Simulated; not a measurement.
Values are calculated unless marked as measured or tabulated.
Neutral ruthenium, configuration [Ar] 3d10 4s2 4p5 4d7 5s1 4f1 (not the ground configuration).

Level of theory: scalar-relativistic Kohn-Sham, PBE, spin-unpolarised, spherical densities, point nucleus (a radial shooting solver on a logarithmic mesh with Libxc functionals).

Energy parts (eV):
total: -123236.584
kinetic: 127440.496
electron-nucleus: -296814.345
Hartree: 49753.688
exchange-correlation: -3616.424

Orbitals (lengths in bohr, moments of r in powers of bohr; <r^-3> diverges for s and p1/2):
orbital  occ.  eigenvalue (eV)     <r^-3>
1s          2        -21951.09          -
2s          2        -3166.724          -
2p          6        -2837.505       3000
3s          2        -567.8102          -
3p          6        -459.5895      515.0
3d         10        -285.4464      69.39
4s          2         -87.3978          -
4p          5         -57.1314      80.51
4d          7         -14.5792      6.181
5s          1         -10.2021          -
4f          1          -0.4325  0.0004071

The highest occupied level is 4f at -0.433 eV. Summed over all electrons, <r^2> = 364.7 bohr^2, which gives a Langevin (diamagnetic) susceptibility term of -289 x 10^-6 cm^3/mol. The density falls to 0.001 e/bohr^3 at r = 4.12 bohr.

The run behind this took 0.11 s of wall time on one thread (processor not recorded).
